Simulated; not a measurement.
The numbers below are computed, except where a source is named.
The nobelium ion No+, 101 electrons, occupied as [Hg] 5f14 6p4 7s1 6d2 (not the ground configuration).

Code: a radial shooting solver on a logarithmic mesh with Libxc functionals. Model: non-relativistic Kohn-Sham, LDA (Slater exchange, Perdew-Wang correlation), spin-polarised, spherical densities, point nucleus; open shells are filled with parallel spins first (spin-orbit coupling, left out, can overturn this in heavy ions); relativity is left out, which matters for an element this heavy.

Energy parts (eV):
total: -892028.37
kinetic: 891807.68
electron-nucleus: -2116887.51
Hartree: 346795.79
exchange-correlation: -13744.33

Orbitals (lengths in bohr, moments of r in powers of bohr):
1s up: occ. 1; eigenvalue (eV) -124403.6; <1/r> 101.4; <r> 0.01482; <r^2> 0.0002933
1s down: occ. 1; eigenvalue (eV) -124403.5; <1/r> 101.4; <r> 0.01482; <r^2> 0.0002933
2s up: occ. 1; eigenvalue (eV) -22034.83; <1/r> 24.15; <r> 0.06178; <r^2> 0.004468
2s down: occ. 1; eigenvalue (eV) -22034.74; <1/r> 24.15; <r> 0.06178; <r^2> 0.004468
2p up: occ. 3; eigenvalue (eV) -21398.89; <1/r> 24.21; <r> 0.05202; <r^2> 0.003270
2p down: occ. 3; eigenvalue (eV) -21398.78; <1/r> 24.21; <r> 0.05202; <r^2> 0.003270
3s up: occ. 1; eigenvalue (eV) -5741.165; <1/r> 9.599; <r> 0.1526; <r^2> 0.02650
3s down: occ. 1; eigenvalue (eV) -5741.114; <1/r> 9.599; <r> 0.1526; <r^2> 0.02650
3p up: occ. 3; eigenvalue (eV) -5421.614; <1/r> 9.573; <r> 0.1443; <r^2> 0.02404
3p down: occ. 3; eigenvalue (eV) -5421.555; <1/r> 9.573; <r> 0.1443; <r^2> 0.02404
3d up: occ. 5; eigenvalue (eV) -4822.474; <1/r> 9.539; <r> 0.1245; <r^2> 0.01800
3d down: occ. 5; eigenvalue (eV) -4822.406; <1/r> 9.539; <r> 0.1245; <r^2> 0.01800
4s up: occ. 1; eigenvalue (eV) -1524.879; <1/r> 4.436; <r> 0.3199; <r^2> 0.1150
4s down: occ. 1; eigenvalue (eV) -1524.771; <1/r> 4.436; <r> 0.3199; <r^2> 0.1149
4p up: occ. 3; eigenvalue (eV) -1371.761; <1/r> 4.368; <r> 0.3176; <r^2> 0.1141
4p down: occ. 3; eigenvalue (eV) -1371.649; <1/r> 4.368; <r> 0.3176; <r^2> 0.1141
4d up: occ. 5; eigenvalue (eV) -1084.167; <1/r> 4.235; <r> 0.3102; <r^2> 0.1103
4d down: occ. 5; eigenvalue (eV) -1084.052; <1/r> 4.235; <r> 0.3102; <r^2> 0.1103
4f up: occ. 7; eigenvalue (eV) -680.8613; <1/r> 4.035; <r> 0.2906; <r^2> 0.09761
4f down: occ. 7; eigenvalue (eV) -680.7585; <1/r> 4.035; <r> 0.2906; <r^2> 0.09760
5s up: occ. 1; eigenvalue (eV) -337.7690; <1/r> 2.127; <r> 0.6427; <r^2> 0.4613
5s down: occ. 1; eigenvalue (eV) -337.5651; <1/r> 2.127; <r> 0.6426; <r^2> 0.4611
5p up: occ. 3; eigenvalue (eV) -274.5486; <1/r> 2.039; <r> 0.6642; <r^2> 0.4949
5p down: occ. 3; eigenvalue (eV) -274.3292; <1/r> 2.039; <r> 0.6639; <r^2> 0.4944
5d up: occ. 5; eigenvalue (eV) -161.7224; <1/r> 1.840; <r> 0.7216; <r^2> 0.5910
5d down: occ. 5; eigenvalue (eV) -161.4321; <1/r> 1.842; <r> 0.7207; <r^2> 0.5893
6s up: occ. 1; eigenvalue (eV) -51.7307; <1/r> 0.8765; <r> 1.468; <r^2> 2.406
6s down: occ. 1; eigenvalue (eV) -49.7213; <1/r> 0.8832; <r> 1.459; <r^2> 2.380
6p up: occ. 3; eigenvalue (eV) -34.4449; <1/r> 0.7737; <r> 1.650; <r^2> 3.064
6p down: occ. 1; eigenvalue (eV) -32.2410; <1/r> 0.7794; <r> 1.642; <r^2> 3.038
5f up: occ. 7; eigenvalue (eV) -27.2777; <1/r> 1.370; <r> 0.9645; <r^2> 1.120
5f down: occ. 7; eigenvalue (eV) -26.5012; <1/r> 1.383; <r> 0.9525; <r^2> 1.088
6d up: occ. 2; eigenvalue (eV) -10.7720; <1/r> 0.5152; <r> 2.459; <r^2> 7.035
7s up: occ. 1; eigenvalue (eV) -9.5960; <1/r> 0.3299; <r> 3.760; <r^2> 15.78
6d down: occ. 0; eigenvalue (eV) -8.5164; <1/r> 0.5034; <r> 2.544; <r^2> 7.643
7s down: occ. 0; eigenvalue (eV) -8.0254; <1/r> 0.3121; <r> 3.963; <r^2> 17.62
7p up: occ. 0; eigenvalue (eV) -6.3375; <1/r> 0.2738; <r> 4.522; <r^2> 22.89
7p down: occ. 0; eigenvalue (eV) -5.1781; <1/r> 0.2502; <r> 4.914; <r^2> 27.15
6f up: occ. 0; eigenvalue (eV) -1.2194; <1/r> 0.1274; <r> 9.627; <r^2> 110.3
6f down: occ. 0; eigenvalue (eV) -1.0486; <1/r> 0.09737; <r> 12.28; <r^2> 175.7

The highest occupied level is 7s up at -9.596 eV. Spin moment in Bohr magnetons: 5.

Time and hardware: the calculation behind this took 0.3 s of wall time on one thread (processor not recorded).
